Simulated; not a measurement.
# Which method gave which barrier?

Saddle point of C₂H₁₀SeSi, closed shell (C₂H₈Si (C[SiH2]C) + H₂Se → CH₆SeSi ([CH3][SiH2][SeH]) + CH₄; bonds formed: Si1–Se7, C2–H6; bonds broken: Si1–C2, H6–Se7), PBE0-D4/def2-TZVP structure:

```json
{"atom": "Si1", "x (Å)": "-0.6558", "y (Å)": "-0.0905", "z (Å)": "-0.4536"}
{"atom": "C2", "x (Å)": "0.7473", "y (Å)": "-1.4421", "z (Å)": "0.4830"}
{"atom": "H3", "x (Å)": "-0.6635", "y (Å)": "-1.1494", "z (Å)": "-1.5243"}
{"atom": "H4", "x (Å)": "-2.0184", "y (Å)": "-0.1808", "z (Å)": "0.1066"}
{"atom": "C5", "x (Å)": "0.0507", "y (Å)": "1.4063", "z (Å)": "-1.3007"}
{"atom": "H6", "x (Å)": "0.3829", "y (Å)": "-0.3267", "z (Å)": "0.9862"}
{"atom": "Se7", "x (Å)": "-0.1691", "y (Å)": "1.3500", "z (Å)": "1.8860"}
{"atom": "H8", "x (Å)": "1.3250", "y (Å)": "-1.5118", "z (Å)": "1.4115"}
{"atom": "H9", "x (Å)": "1.4396", "y (Å)": "-1.4527", "z (Å)": "-0.3574"}
{"atom": "H10", "x (Å)": "0.0509", "y (Å)": "-2.2792", "z (Å)": "0.4505"}
{"atom": "H11", "x (Å)": "0.0744", "y (Å)": "1.2568", "z (Å)": "-2.3833"}
{"atom": "H12", "x (Å)": "1.0678", "y (Å)": "1.5958", "z (Å)": "-0.9498"}
{"atom": "H13", "x (Å)": "-0.5450", "y (Å)": "2.2857", "z (Å)": "-1.0516"}
{"atom": "H14", "x (Å)": "-1.0869", "y (Å)": "0.5385", "z (Å)": "2.6969"}
```

Computed with an electronic-structure code (basis: def2-TZVPP, with def2-QZVPP for the basis limit); correlated methods freeze the cores. Filled d shells of the heavier atoms are correlated. The def2 sets are not built for correlating such inner shells, so the correlated values are less sure here. Extrapolation: Hartree–Fock as exp(−7.88 √X), correlation as X^−2.97. Four methods, as single points on the PBE0-D4 structures, gave these electronic barriers from the start structure: 154.0, 195.8, 211.7, 288.2 kJ/mol.

(1) The methods were, in alphabetical order, HF, MP2, PBE0-D4, SPW92. Which gave which? (Judge from chemistry; the calculation decides.)

T1 diagnostic: at most 0.011.

## Answers

(1) The calculation gives: SPW92 154.0; PBE0-D4 195.8; MP2 211.7; HF 288.2 kJ/mol. For comparison, CCSD(T) at an estimated basis limit (MP2 extrapolated from triple and quadruple zeta, plus CCSD(T) − MP2 in triple zeta) gives 216.0 kJ/mol.

Labels in which every atom is bracketed show which atoms are joined, not bond orders.

For scale, one of the runs: CCSD(T)/def2-TZVPP, 292 basis functions, launched by `dft run in.yaml --threads 8 --pin off --events-out ev --progress --plain --max-ram 19148MiB`. Time: 4.2 min of wall clock on 8 CPU threads of an Intel Xeon; the host was shared. Peak host memory: 8.8 GiB.
